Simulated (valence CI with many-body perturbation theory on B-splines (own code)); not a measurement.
## E1 line list for Ac6+

Computed by configuration interaction combined with many-body perturbation theory (CI+MBPT): five valence electrons over a frozen Dirac-Fock core [Xe] 4f14 5d10, a basis of 9 s, 9 p, 8 d, 6 f, 3 g, 1 h functions for each j, with the one-electron correlation potential Σ1 (screened to all orders), the two-electron term Σ2, the three-electron term Σ3, Breit, model QED; selected single and double excitations, second order for the rest, scaled by the run's own slope (own B-spline code, finite nucleus).

Against measured spectra of neutral and singly charged lanthanides and actinides this method errs by a few hundred cm⁻¹ within a configuration and by up to about 5,000 between configurations. No measured levels were compared; by estimate levels hold to about 250 cm⁻¹ or 0.2 % of their energy and the worst to 1 %, as in measured heavy ions of charge 2 to 7; those with d or f electrons hold less well. Core correlation moves these levels by up to 12000 cm⁻¹, and in measured spectra 5 to 20 % of such shifts remained as error; rates that hang on mixing are uncertain with them. Among the levels kept, up to 470 cm⁻¹ of a level comes from second order outside the variational space, and about a tenth of that is noise between levels of different J, which matters for small intervals.

Lines 51 to 100 of 192 in falling wavelength, among levels below 34.371 eV, chosen from the strongest by gf and those to the six lowest levels. Wavelengths and rates use the calculated energies, so an error of 400 cm⁻¹ moves a line at 195.5 nm by 0.78 % and its rate by three times that or more. Electric multipoles are in the length gauge, E1 and E2 with the static RPA response of the core. Weak lines are less certain than strong ones. Lines between different terms over intervals too small for the method are left out, as are lines whose strength nearly cancels. The highest levels of a list are the least certain.

Levels are named by their leading jj configuration (3d3/2^4 stands for four electrons in 3d with j = 3/2), which in mixed levels can hold well under half, so a name can repeat and another be missing. Letters in brackets count levels of one name in rising energy.

| λ vac (nm) | Upper | Lower | A (s⁻¹) | S (a.u.) |
| --- | --- | --- | --- | --- |
| 195.5 | (6s^2 6p1/2 6p3/2 6d5/2) J=9/2 | (5f7/2 6s^2 6p1/2 6p3/2) J=7/2 [b] | 2.34e+06 | 8.61e-02 |
| 192.3 | (6s^2 6p1/2 6p3/2 6d3/2) J=5/2 [b] | (5f5/2 6s^2 6p1/2 6p3/2) J=3/2 [b] | 2.81e+06 | 5.91e-02 |
| 190.3 | (6s^2 6p1/2 6p3/2 6d5/2) J=7/2 [a] | (5f7/2 6s^2 6p1/2 6p3/2) J=7/2 [a] | 1.94e+07 | 5.27e-01 |
| 188.3 | (6s^2 6p1/2 6p3/2 6d5/2) J=3/2 [a] | (5f5/2 6s^2 6p1/2 6p3/2) J=5/2 [a] | 5.94e+06 | 7.84e-02 |
| 188.0 | (6s^2 6p1/2 6p3/2 6d5/2) J=7/2 [a] | (5f7/2 6s^2 6p1/2 6p3/2) J=9/2 [a] | 3.59e+07 | 9.41e-01 |
| 184.4 | (6s^2 6p1/2 6p3/2 6d3/2) J=1/2 [b] | (5f5/2 6s^2 6p1/2 6p3/2) J=1/2 | 4.11e+07 | 2.54e-01 |
| 184.2 | (6s^2 6p1/2 6p3/2 6d3/2) J=3/2 [b] | (5f5/2 6s^2 6p1/2 6p3/2) J=1/2 | 9.74e+06 | 1.20e-01 |
| 183.1 | (6s^2 6p1/2 6p3/2 6d3/2) J=5/2 [b] | (5f7/2 6s^2 6p1/2 6p3/2) J=7/2 [b] | 1.43e+07 | 2.60e-01 |
| 183.0 | (6s^2 6p1/2 6p3/2 6d5/2) J=5/2 [a] | (5f7/2 6s^2 6p1/2 6p3/2) J=7/2 [a] | 3.82e+07 | 6.94e-01 |
| 182.4 | (6s^2 6p1/2 6p3/2 6d5/2) J=7/2 [b] | (5f7/2 6s^2 6p1/2 6p3/2) J=5/2 [b] | 4.27e+06 | 1.02e-01 |
| 179.7 | (6s^2 6p1/2 6p3/2 6d3/2) J=5/2 [b] | (5f5/2 6s^2 6p1/2 6p3/2) J=5/2 [b] | 2.62e+07 | 4.51e-01 |
| 178.8 | (6s^2 6p1/2 6p3/2 6d5/2) J=1/2 | (5f7/2 6s^2 6p1/2 6p3/2) J=3/2 | 6.11e+07 | 3.45e-01 |
| 177.8 | (6s^2 6p1/2 6p3/2 6d3/2) J=1/2 [b] | (5f5/2 6s^2 6p1/2 6p3/2) J=3/2 [b] | 3.42e+07 | 1.90e-01 |
| 177.7 | (6s^2 6p1/2 6p3/2 6d3/2) J=3/2 [b] | (5f5/2 6s^2 6p1/2 6p3/2) J=3/2 [b] | 3.88e+07 | 4.29e-01 |
| 177.1 | (6s^2 6p1/2 6p3/2 6d5/2) J=5/2 [b] | (5f7/2 6s^2 6p1/2 6p3/2) J=3/2 | 4.28e+06 | 7.04e-02 |
| 176.6 | (6s^2 6p1/2 6p3/2 6d3/2) J=7/2 | (5f5/2 6s^2 6p1/2 6p3/2) J=7/2 [a] | 1.78e+07 | 3.88e-01 |
| 173.5 | (6s^2 6p1/2 6p3/2 6d5/2) J=9/2 | (5f7/2 6s^2 6p1/2 6p3/2) J=9/2 [b] | 1.90e+07 | 4.89e-01 |
| 168.9 | (6s^2 6p1/2^2 6d5/2) J=5/2 | (5f7/2 6s^2 6p1/2^2) J=7/2 | 1.45e+08 | 2.07e+00 |
| 168.5 | (6s^2 6p1/2 6p3/2 6d5/2) J=3/2 [b] | (5f5/2 6s^2 6p1/2 6p3/2) J=3/2 [b] | 3.46e+06 | 3.27e-02 |
| 168.3 | (6s^2 6p1/2 6p3/2 6d5/2) J=9/2 | (5f7/2 6s^2 6p1/2 6p3/2) J=7/2 [a] | 1.26e+06 | 2.96e-02 |
| 167.8 | (6s^2 6p1/2 6p3/2 6d3/2) J=5/2 [b] | (5f7/2 6s^2 6p1/2 6p3/2) J=5/2 [a] | 3.01e+06 | 4.21e-02 |
| 167.4 | (6s^2 6p1/2 6p3/2 6d5/2) J=7/2 [b] | (5f5/2 6s^2 6p1/2 6p3/2) J=7/2 [b] | 7.99e+06 | 1.48e-01 |
| 166.9 | (6s^2 6p1/2 6p3/2 6d5/2) J=7/2 [b] | (5f7/2 6s^2 6p1/2 6p3/2) J=9/2 [c] | 1.62e+08 | 2.98e+00 |
| 166.9 | (6s^2 6p1/2 6p3/2 6d3/2) J=3/2 [b] | (5f5/2 6s^2 6p1/2 6p3/2) J=5/2 [b] | 7.02e+07 | 6.45e-01 |
| 166.6 | (6s^2 6p1/2 6p3/2 6d5/2) J=9/2 | (5f7/2 6s^2 6p1/2 6p3/2) J=9/2 [a] | 5.25e+06 | 1.20e-01 |
| 166.2 | (6s^2 6p1/2 6p3/2 6d5/2) J=5/2 [a] | (5f5/2 6s^2 6p1/2 6p3/2) J=5/2 [a] | 8.66e+06 | 1.18e-01 |
| 165.1 | (6s^2 6p1/2 6p3/2 6d5/2) J=3/2 [c] | (5f7/2 6s^2 6p1/2 6p3/2) J=5/2 [b] | 1.01e+08 | 8.98e-01 |
| 164.8 | (6s^2 6p1/2 6p3/2 6d5/2) J=5/2 [b] | (5f5/2 6s^2 6p1/2 6p3/2) J=7/2 [b] | 1.19e+08 | 1.58e+00 |
| 163.2 | (6s^2 6p1/2 6p3/2 6d5/2) J=3/2 [c] | (5f7/2 6s^2 6p1/2 6p3/2) J=3/2 | 2.90e+07 | 2.48e-01 |
| 162.5 | (6s^2 6p1/2 6p3/2 6d5/2) J=5/2 [a] | (5f5/2 6s^2 6p1/2 6p3/2) J=7/2 [a] | 5.11e+06 | 6.49e-02 |
| 160.9 | (6s^2 6p1/2 6p3/2 6d5/2) J=1/2 | (5f5/2 6s^2 6p1/2 6p3/2) J=1/2 | 3.97e+07 | 1.63e-01 |
| 159.1 | (6s^2 6p1/2 6p3/2 6d3/2) J=5/2 [b] | (5f7/2 6s^2 6p1/2 6p3/2) J=7/2 [a] | 1.10e+08 | 1.31e+00 |
| 158.8 | (6s^2 6p1/2 6p3/2 6d5/2) J=3/2 [b] | (5f5/2 6s^2 6p1/2 6p3/2) J=5/2 [b] | 1.41e+07 | 1.11e-01 |
| 156.6 | (6s^2 6p1/2 6p3/2 6d3/2) J=3/2 [b] | (5f7/2 6s^2 6p1/2 6p3/2) J=5/2 [a] | 1.16e+07 | 8.82e-02 |
| 155.9 | (6s^2 6p1/2 6p3/2 6d5/2) J=1/2 | (5f5/2 6s^2 6p1/2 6p3/2) J=3/2 [b] | 4.90e+07 | 1.83e-01 |
| 154.6 | (6s^2 6p1/2 6p3/2 6d5/2) J=5/2 [b] | (5f5/2 6s^2 6p1/2 6p3/2) J=3/2 [b] | 2.14e+06 | 2.35e-02 |
| 151.5 | (6s^2 6p1/2^2 6d5/2) J=5/2 | (6s^2 6p3/2^3) J=3/2 | 1.85e+04 | 1.91e-04 |
| 150.7 | (6s^2 6p1/2 6p3/2 6d5/2) J=7/2 [b] | (5f7/2 6s^2 6p1/2 6p3/2) J=7/2 [b] | 2.22e+07 | 3.01e-01 |
| 150.5 | (6s^2 6p1/2^2 6d5/2) J=5/2 | (5f5/2 6s^2 6p1/2^2) J=5/2 | 8.30e+06 | 8.37e-02 |
| 149.4 | (6s^2 6p1/2 6p3/2 6d5/2) J=3/2 [b] | (5f7/2 6s^2 6p1/2 6p3/2) J=5/2 [a] | 5.84e+07 | 3.84e-01 |
| 148.6 | (6s^2 6p1/2 6p3/2 6d5/2) J=5/2 [b] | (5f7/2 6s^2 6p1/2 6p3/2) J=7/2 [b] | 1.35e+07 | 1.31e-01 |
| 148.4 | (6s^2 6p1/2 6p3/2 6d5/2) J=7/2 [b] | (5f5/2 6s^2 6p1/2 6p3/2) J=5/2 [b] | 2.00e+06 | 2.58e-02 |
| 146.4 | (6s^2 6p1/2 6p3/2 6d5/2) J=5/2 [b] | (5f5/2 6s^2 6p1/2 6p3/2) J=5/2 [b] | 3.13e+06 | 2.91e-02 |
| 146.2 | (6s^2 6p1/2 6p3/2 6d3/2) J=5/2 [b] | (5f5/2 6s^2 6p1/2 6p3/2) J=5/2 [a] | 7.94e+06 | 7.35e-02 |
| 140.1 | (6s^2 6p1/2 6p3/2 6d5/2) J=3/2 [b] | (5f5/2 6s^2 6p1/2 6p3/2) J=3/2 [a] | 1.10e+07 | 5.99e-02 |
| 138.4 | (6s^2 6p1/2 6p3/2 6d5/2) J=5/2 [b] | (5f7/2 6s^2 6p1/2 6p3/2) J=5/2 [a] | 1.07e+07 | 8.41e-02 |
| 137.6 | (6s^2 6p1/2 6p3/2 6d3/2) J=3/2 [b] | (5f5/2 6s^2 6p1/2 6p3/2) J=5/2 [a] | 1.63e+07 | 8.37e-02 |
| 137.3 | (6s^2 6p1/2 6p3/2 6d5/2) J=7/2 [b] | (5f7/2 6s^2 6p1/2 6p3/2) J=9/2 [b] | 2.90e+06 | 2.96e-02 |
| 133.0 | (6s^2 6p1/2 6p3/2 6d5/2) J=7/2 [b] | (5f7/2 6s^2 6p1/2 6p3/2) J=9/2 [a] | 6.07e+06 | 5.63e-02 |
| 132.7 | (6s 6p1/2^2 6p3/2^2) J=1/2 | (6s^2 6p3/2^3) J=3/2 | 2.52e+06 | 5.82e-03 |

The calculation behind this took 12 min on one thread of Intel Xeon at 2.3 GHz. The host was shared with other jobs.
